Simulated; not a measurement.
Isolated molecules relaxed with PBE0-D4/def2-TZVP; ΔE leaves out vibrations. CCSD(T)/CBS is the MP2 limit (def2-TZVPP, def2-QZVPP) plus CCSD(T) − MP2 in def2-TZVPP, frozen cores. Functionals use def2-TZVPP. def2 core potentials past Kr. For Mo, V outer-core shells are correlated without core-valence functions, which leaves a few kJ/mol of doubt a bond. Scalar relativity is left out up to krypton. Each species was taken in one conformer, which may not be the lowest.

`C[N]=[Mo](=[O])([OH])[Cl]` + `C[N](C)[V](=[NH])([NH2])[NH2]` → `C[N]=[Mo](=[O])([OH])[N](C)C` + `[NH]=[V]([NH2])([NH2])[Cl]`  (redistribution)

```
         level  ΔE (kJ/mol)  difference from CCSD(T)/CBS
        PBE-D4        -21.3                         -7.1
     r2SCAN-D4        -20.4                         -6.2
    r2SCAN0-D4        -22.1                         -7.9
       ωB97M-V        -21.8                         -7.6
         BHLYP        -23.1                         -8.9
     CAM-B3LYP        -23.4                         -9.2
       LC-ωPBE        -25.5                        -11.3
  MP2/def2-SVP        -37.2                        -23.0
 CCSD/def2-SVP        -25.2                        -11.0
MP2/def2-TZVPP        -30.8                        -16.6
   CCSD(T)/CBS        -14.2                            0
```

Largest T1 diagnostic among the species: 0.031, so the coupled-cluster value is less sure than usual.

Leaving LDA and LC-ωPBE aside and taking each functional with its dispersion term where it has one, the values, not all of them listed here, spread over 8.3 kJ/mol, from PBE-QIDH to B97M-V. At CCSD(T), def2-SVP lies −11.8 kJ/mol from the extrapolated value and def2-TZVPP −5.6 kJ/mol.

CCSD(T)/CBS has its own doubt, a few kJ/mol and more with outer-core shells, so smaller differences from it don't rank the levels.

Wall times of runs on species here (10 to 18 atoms): LC-wPBE/def2-TZVPP single point (3 runs), 2.5 to 4 s each on 4 to 8 threads, plus one NVIDIA H100 GPU for one of the runs; CCSD(T)/def2-TZVPP single point (4 runs), 28 s to 6.8 min each on 3 to 8 threads, plus one NVIDIA H100 GPU for 2 of the runs. They ran on various AMD EPYC and Arm Neoverse processors (where recorded). Some hosts and some GPUs were shared, and the program was a development build.
